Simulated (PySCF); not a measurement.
One of the candidates below gave these computed data.

All candidates are C4H9ClF2Si.

| technique | computed result |
| --- | --- |
| 1H NMR | chemical shifts (computed TMS as zero) by class: 0.30 (9 H) ppm [GIAO PBE0/pcSseg-1] |
| Dipole | 3.16 D [PBE0/pcSseg-1] |
| NMR, other nuclei | isotropic shieldings of nuclei other than C and H, by class: 247 (2 F), 339 (1 Si), 631 (1 Cl) ppm [GIAO PBE0/pcSseg-1] |
| 13C NMR | chemical shifts (computed TMS as zero) by class: 146.9 (1 C), -3.8 (3 C) ppm [GIAO PBE0/pcSseg-1] |
| Rotational structure | rotational constants A, B, C: 1.680, 1.087, 0.997 GHz [GFN2-xTB] |

Electronic properties: PySCF, gas phase, density fitting. Levels stand in brackets. Geometry: GFN2-xTB; no solvent, vibrations or thermal averaging. Each NMR value is the plain mean over a class of atoms that symmetry, rotation or inversion makes alike.

**Question.** Which candidate is it?
A. `FC(F)(Cl)CCC[SiH3]`
B. `CC[C@](F)(CCl)[SiH2]F`
C. `C[Si](C)(C)C(F)(F)Cl`

**Answer.** C. It is `C[Si](C)(C)C(F)(F)Cl`. Numbering: `[CH3:1][Si:2]([CH3:3])([CH3:4])[C:5]([F:6])([F:7])[Cl:8]`. Its formula, C4H9ClF2Si, gives 0 degrees of unsaturation, so no ring and no π bond. 4 carbons fall into 2 classes; from least to most shielded: CF2 carbon [C5] (146.9 ppm), Si-methyl carbon [C1/C3/C4] (-3.8 ppm, 3 C). All hydrogens form one class (0.30 ppm): methyl hydrogen. The other shieldings belong to: 247 ppm, fluorine of a CF2 group [F6/F7]; 339 ppm, four-coordinate silicon [Si2]; 631 ppm, chlorine on a fluorinated carbon [Cl8]. The optimised geometry has point group Cs and is an asymmetric top.

The others, at the same levels:
- `FC(F)(Cl)CCC[SiH3]` fails: it has 4 carbon classes against 2; its computed 13C shifts are 143.1 (1 C), 50.4 (1 C), 25.7 (1 C), 10.8 (1 C) ppm, 1H shifts are 3.90 (3 H), 2.17 (2 H), 1.70 (2 H), 0.64 (2 H) ppm and rotational constant A is 2.794 GHz (against 1.680 GHz).
- `CC[C@](F)(CCl)[SiH2]F` fails: it has 4 carbon classes against 2; its computed 13C shifts are 100.1 (1 C), 56.3 (1 C), 33.7 (1 C), 7.3 (1 C) ppm, 1H shifts are 5.62 (1 H), 4.73 (1 H), 4.20 (1 H), 3.78 (1 H), 2.08 (1 H), 1.69 (1 H), 1.07 (3 H) ppm and rotational constant A is 1.531 GHz (against 1.680 GHz).

Each candidate is one conformer, not necessarily the lowest. The conformers computed, where there is a choice (atom-mapped SMILES and torsion angles):
- `[CH3:1][Si:2]([CH3:3])([CH3:4])[C:5]([F:6])([F:7])[Cl:8]`: C1–Si2–C5–F6 179°
- `[F:1][C:2]([F:3])([Cl:4])[CH2:5][CH2:6][CH2:7][SiH3:8]`: F1–C2–C5–C6 -177°, C2–C5–C6–C7 177°, C5–C6–C7–Si8 180°
- `[CH3:1][CH2:2][C@:3]([F:4])([CH2:5][Cl:6])[SiH2:7][F:8]`: C1–C2–C3–F4 63°, C2–C3–C5–Cl6 -165°, C2–C3–Si7–F8 74°

Cost: 5 timed runs behind this (inputs of 17 atoms) needed 22 s to 2.1 min of wall time each (median 37 s), on one thread of Arm Neoverse N1 or Arm Neoverse V1 (where recorded). Some hosts were shared with other jobs, which can slow a run.
